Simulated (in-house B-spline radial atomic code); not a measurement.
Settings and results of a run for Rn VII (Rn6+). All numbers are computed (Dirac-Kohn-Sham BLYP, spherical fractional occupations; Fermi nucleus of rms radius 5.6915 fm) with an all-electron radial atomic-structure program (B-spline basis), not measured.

Command:
```bash
python run_scf.py task.json out
```
Settings (nuclear radius in fm, mass in u):
```
Z                86
configuration    [Xe] 4f14 5d10 6s2
hamiltonian      dirac
method           b88,lyp
spin_polarised   False
nucleus          fermi
rms_radius       5.6915
atomic_mass      222.01758
speed_of_light   137.035999084
```

Output (hartree, bohr):
```
 radial grid: 68 intervals, B-splines of order 8, outer radius 28.6567 bohr

 iter        energy (Eh)    residual
    1      -23597.368438    1.10e+00
    2      -23603.047995    3.45e-01
    3      -23605.177453    7.78e-02
    4      -23605.284751    2.29e-02
    5      -23605.294375    9.79e-03
    6      -23605.296256    7.27e-04
    7      -23605.296261    3.25e-04
    8      -23605.296263    8.56e-06
    9      -23605.296263    3.56e-07

 total energy                    -23605.29626
 kinetic                           27964.1622
 electron-nucleus                 -59925.7999
 Hartree                            8779.5280
 exchange-correlation               -423.1865

 first-order corrections (not in the total)
   Gaunt                            32.9105
   retardation                      -3.4869
   frequency dependence             -0.7082
   self-energy                      25.5118
   Uehling                          -5.7678
   Wichmann-Kroll                    0.2828
   recoil                            0.0341

 orbital      occ     eigenvalue          <r>       <r^2>       <1/r>       <r^4>       r_max    small
 1s1/2      2.000     -3617.4540     0.015046 0.000315421      109.18 2.78702e-07    0.009127  1.09e-01
 2s1/2      2.000      -660.2915    0.0625295  0.00469785     27.2374   3.908e-05     0.05366  2.53e-02
 2p1/2      2.000      -635.7766    0.0510212  0.00327714     27.2074 2.27388e-05     0.03889  2.55e-02
 2p3/2      4.000      -534.6701    0.0604477  0.00445131     21.0845 3.89017e-05     0.04707  2.21e-02
 3s1/2      2.000      -163.8727     0.162567   0.0303878     9.96773  0.00139992      0.1511  8.60e-03
 3p1/2      2.000      -152.6627      0.15323   0.0274672     9.88273  0.00120083      0.1403  8.56e-03
 3p3/2      4.000      -129.7961     0.170324   0.0337068      8.2738   0.0017793      0.1568  7.57e-03
 3d3/2      4.000      -111.4536     0.147486   0.0255288     8.17604  0.00114896      0.1212  7.46e-03
 3d5/2      6.000      -106.6652     0.152618   0.0272076      7.8303  0.00128967      0.1257  7.20e-03
 4s1/2      2.000       -41.0287     0.356522    0.143626     4.25339   0.0296765       0.338  3.03e-03
 4p1/2      2.000       -36.0720     0.356251     0.14456     4.14574   0.0307965      0.3347  2.93e-03
 4p3/2      4.000       -30.3218     0.391494    0.174157     3.59008   0.0445081      0.3674  2.55e-03
 4d3/2      4.000       -22.2646     0.392301    0.177595     3.40113   0.0492254      0.3569  2.35e-03
 4d5/2      6.000       -21.1930      0.40329    0.187453      3.2799   0.0547403      0.3666  2.25e-03
 5s1/2      2.000        -9.9494      0.76837    0.660541     1.82509    0.618312      0.7202  8.87e-04
 5p1/2      2.000        -8.1465     0.809205    0.736095     1.71017    0.783897       0.748  7.99e-04
 5p3/2      4.000        -6.9347      0.89166    0.893215      1.5081      1.1549      0.8216  6.76e-04
 4f5/2      6.000       -10.6741     0.404123    0.193421     2.97607   0.0698222      0.3185  1.90e-03
 4f7/2      8.000       -10.4150     0.409903    0.198878     2.93025   0.0737411      0.3229  1.86e-03
 5d3/2      4.000        -4.3279       1.0384     1.22679      1.2682     2.31178      0.9169  4.97e-04
 5d5/2      6.000        -4.1595      1.06914     1.30013     1.22559     2.59548      0.9431  4.71e-04
 6s1/2      2.000        -3.1278      1.68743     3.16185    0.779474     13.9146       1.574  2.18e-04

 Slater integrals (Eh)
   F0(5d3/2,5d3/2)               0.866315
   F2(5d3/2,5d3/2)               0.459250
   F0(5d3/2,5d5/2)               0.853517
   F2(5d3/2,5d5/2)               0.452246
   G2(5d3/2,5d5/2)               0.451293
   G4(5d3/2,5d5/2)               0.305544
   F0(5d3/2,6s1/2)               0.622204
   G2(5d3/2,6s1/2)               0.115270
   F0(5d5/2,5d5/2)               0.841420
   F2(5d5/2,5d5/2)               0.446411
   F4(5d5/2,5d5/2)               0.302147
   F0(5d5/2,6s1/2)               0.618425
   G2(5d5/2,6s1/2)               0.125893
   F0(6s1/2,6s1/2)               0.532220
```

Time taken, with all properties: 3.5 s on 1 thread of Arm Neoverse N1 (shared host).

For the Dirac Hamiltonian the kinetic term is c α·p + (β - 1)c².
